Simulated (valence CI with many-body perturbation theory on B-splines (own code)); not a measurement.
## Forbidden lines of Db32+

Calculated by valence CI with perturbative core correlation (CI+MBPT): five valence electrons over a frozen Dirac-Fock core [Xe] 4f14, radial functions for each j: 7 s, 7 p, 8 d, 6 f, 4 g, 1 h, with the one-electron correlation potential Σ1 (screened to all orders), the two-electron term Σ2, the three-electron term Σ3, Breit, model QED; selected single and double excitations, second order for the rest, scaled by the run's own slope (own B-spline code, finite nucleus).

The last digits are not significant, and no measured levels were compared; by estimate large intervals hold to a few tenths of a per cent, small ones and those within an open d or f shell to about a per cent. Excitations out of the core, of the other parity, are not computed and may begin above about 111 eV (a cautious bound); beyond it only levels of the ground parity were kept, without lifetimes.

Lines 1 to 50 of 120 in falling wavelength, among levels below 898060 cm⁻¹, chosen from the decays that carry over 1 % of a level's rate. Wavelengths and rates use the calculated energies. Electric multipoles are in the length gauge, E1 and E2 with the static RPA response of the core. Weak lines are less certain than strong ones. Lines between different terms over intervals too small for the method are left out, as are lines whose strength nearly cancels. Branching is blank where the lifetime is uncertain.

Levels are named by their leading jj configuration (3d3/2^4 stands for four electrons in 3d with j = 3/2), which in mixed levels can hold well under half, so a name can repeat and another be missing. Letters in brackets count levels of one name in rising energy.

```csv
λ vac (nm),Upper,Lower,Type,A (s⁻¹),Branch %
1467,(5d3/2^3 5d5/2^2) J=11/2,(5d3/2^3 5d5/2^2) J=7/2 [a],E2,4.82e-07,
1017,(5d3/2^3 5d5/2^2) J=9/2,(5d3/2^3 5d5/2^2) J=11/2,M1,7.00e+00,2.8
600.8,(5d3/2^3 5d5/2^2) J=9/2,(5d3/2^3 5d5/2^2) J=7/2 [a],M1,4.02e+01,16.2
481.8,(5d3/2^3 5d5/2^2) J=5/2 [b],(5d3/2^3 5d5/2^2) J=3/2 [a],M1,5.85e+01,1.4
343.8,(5d3/2^3 5d5/2^2) J=1/2,(5d3/2^3 5d5/2^2) J=3/2 [a],M1,4.69e+02,45.1
295.2,(5d3/2^3 5d5/2^2) J=7/2 [b],(5d3/2^3 5d5/2^2) J=7/2 [a],M1,6.64e+01,2.1
202.4,(5d3/2^3 5d5/2^2) J=3/2 [b],(5d3/2^3 5d5/2^2) J=5/2 [b],M1,1.87e+02,1.2
196.0,(5d3/2^3 5d5/2^2) J=5/2 [b],(5d3/2^3 5d5/2^2) J=5/2 [a],M1,8.36e+02,19.8
152.9,(5d3/2^2 5d5/2^3) J=3/2 [c],(5d3/2^2 5d5/2^3) J=5/2 [c],M1,1.04e+03,1.5
142.5,(5d3/2^3 5d5/2^2) J=3/2 [b],(5d3/2^3 5d5/2^2) J=3/2 [a],M1,5.70e+02,3.7
102.1,(5d3/2^2 5d5/2^3) J=5/2 [d],(5d3/2^2 5d5/2^3) J=5/2 [b],M1,1.77e+03,1.6
99.59,(5d3/2^3 5d5/2^2) J=3/2 [b],(5d3/2^3 5d5/2^2) J=5/2 [a],M1,4.31e+02,2.8
83.35,(5d3/2^2 5d5/2^3) J=5/2 [d],(5d3/2^2 5d5/2^3) J=7/2 [a],M1,1.77e+03,1.6
73.41,(5d3/2^2 5d5/2^3) J=1/2 [a],(5d3/2^3 5d5/2^2) J=3/2 [b],M1,1.52e+04,6.1
70.36,(5d3/2^2 5d5/2^3) J=3/2 [a],(5d3/2^3 5d5/2^2) J=3/2 [b],M1,7.67e+03,2.3
69.60,(5d3/2^2 5d5/2^3) J=5/2 [b],(5d3/2^3 5d5/2^2) J=3/2 [b],M1,8.45e+03,4.5
64.09,(5d3/2 5d5/2^4) J=11/2,(5d3/2^2 5d5/2^3) J=9/2 [c],M1,3.09e+03,1.1
60.54,(5d3/2^2 5d5/2^3) J=5/2 [c],(5d3/2^3 5d5/2^2) J=3/2 [b],M1,4.60e+04,19.8
59.26,(5d3/2^2 5d5/2^3) J=9/2 [a],(5d3/2^3 5d5/2^2) J=7/2 [b],M1,1.83e+04,13.6
58.47,(5d3/2^2 5d5/2^3) J=7/2 [a],(5d3/2^3 5d5/2^2) J=5/2 [b],M1,3.18e+04,15.9
58.43,(5d3/2^2 5d5/2^3) J=5/2 [a],(5d3/2^3 5d5/2^2) J=3/2 [a],M1,8.57e+03,2.4
57.25,(5d3/2^2 5d5/2^3) J=5/2 [a],(5d3/2^3 5d5/2^2) J=7/2 [a],M1,2.17e+04,6.2
56.92,(5d3/2 5d5/2^4) J=3/2 [a],(5d3/2^2 5d5/2^3) J=1/2 [b],M1,8.07e+03,1.8
56.49,(5d3/2^3 5d5/2^2) J=5/2 [a],(5d3/2^4 5d5/2) J=5/2,M1,1.75e+05,100.0
56.41,(5d3/2^2 5d5/2^3) J=1/2 [a],(5d3/2^3 5d5/2^2) J=1/2,M1,6.65e+04,26.5
55.98,(5d3/2^2 5d5/2^3) J=7/2 [a],(5d3/2^3 5d5/2^2) J=9/2,M1,4.46e+04,22.2
55.72,(5d3/2^2 5d5/2^3) J=1/2 [b],(5d3/2^3 5d5/2^2) J=3/2 [b],M1,5.76e+03,3.4
54.60,(5d3/2^2 5d5/2^3) J=11/2,(5d3/2^3 5d5/2^2) J=9/2,M1,1.97e+04,14.6
54.59,(5d3/2^2 5d5/2^3) J=3/2 [a],(5d3/2^3 5d5/2^2) J=1/2,M1,1.66e+04,4.9
54.50,(5d3/2^2 5d5/2^3) J=5/2 [b],(5d3/2^3 5d5/2^2) J=7/2 [b],M1,2.08e+04,11.0
54.07,(5d3/2 5d5/2^4) J=7/2 [a],(5d3/2^2 5d5/2^3) J=5/2 [c],M1,3.36e+04,9.2
53.77,(5d3/2^2 5d5/2^3) J=9/2 [a],(5d3/2^3 5d5/2^2) J=9/2,M1,1.69e+03,1.3
53.65,(5d3/2 5d5/2^4) J=5/2 [a],(5d3/2^2 5d5/2^3) J=3/2 [a],M1,3.91e+04,7.4
53.40,(5d3/2 5d5/2^4) J=9/2,(5d3/2^2 5d5/2^3) J=7/2 [c],M1,2.63e+04,10.2
52.64,(5d3/2 5d5/2^4) J=3/2 [a],(5d3/2^2 5d5/2^3) J=5/2 [c],M1,3.56e+04,7.9
52.28,(5d3/2 5d5/2^4) J=7/2 [a],(5d3/2^2 5d5/2^3) J=9/2 [b],M1,2.99e+04,8.2
52.21,(5d3/2^2 5d5/2^3) J=3/2 [a],(5d3/2^3 5d5/2^2) J=5/2 [b],M1,5.83e+04,17.3
51.82,(5d3/2^2 5d5/2^3) J=11/2,(5d3/2^3 5d5/2^2) J=11/2,M1,1.15e+05,85.3
51.79,(5d3/2^2 5d5/2^3) J=5/2 [b],(5d3/2^3 5d5/2^2) J=5/2 [b],M1,6.76e+04,35.7
51.21,(5d3/2^2 5d5/2^3) J=7/2 [a],(5d3/2^3 5d5/2^2) J=7/2 [a],M1,7.26e+04,36.2
51.07,(5d3/2^2 5d5/2^3) J=9/2 [a],(5d3/2^3 5d5/2^2) J=11/2,M1,4.44e+04,33.0
50.41,(5d3/2 5d5/2^4) J=11/2,(5d3/2^2 5d5/2^3) J=9/2 [b],M1,2.66e+04,9.4
50.35,(5d3/2^2 5d5/2^3) J=9/2 [b],(5d3/2^3 5d5/2^2) J=7/2 [b],M1,1.98e+04,9.0
49.65,(5d3/2^2 5d5/2^3) J=5/2 [a],(5d3/2^3 5d5/2^2) J=5/2 [a],M1,3.19e+05,91.0
49.40,(5d3/2^2 5d5/2^3) J=7/2 [b],(5d3/2^3 5d5/2^2) J=7/2 [b],M1,2.29e+04,33.7
49.35,(5d3/2^2 5d5/2^3) J=9/2 [a],(5d3/2^3 5d5/2^2) J=7/2 [a],M1,6.95e+04,51.7
49.07,(5d3/2^3 5d5/2^2) J=7/2 [a],(5d3/2^4 5d5/2) J=5/2,M1,8.26e+04,99.5
48.79,(5d3/2^2 5d5/2^3) J=5/2 [c],(5d3/2^3 5d5/2^2) J=7/2 [b],M1,6.65e+04,28.7
48.46,(5d3/2^2 5d5/2^3) J=1/2 [a],(5d3/2^3 5d5/2^2) J=3/2 [a],M1,1.68e+05,67.3
48.45,(5d3/2 5d5/2^4) J=7/2 [a],(5d3/2^2 5d5/2^3) J=5/2 [b],M1,5.83e+04,16.0
```

The calculation behind this took 11 min (wall time) on one thread of Intel Xeon at 2.3 GHz. The host was shared with other jobs.
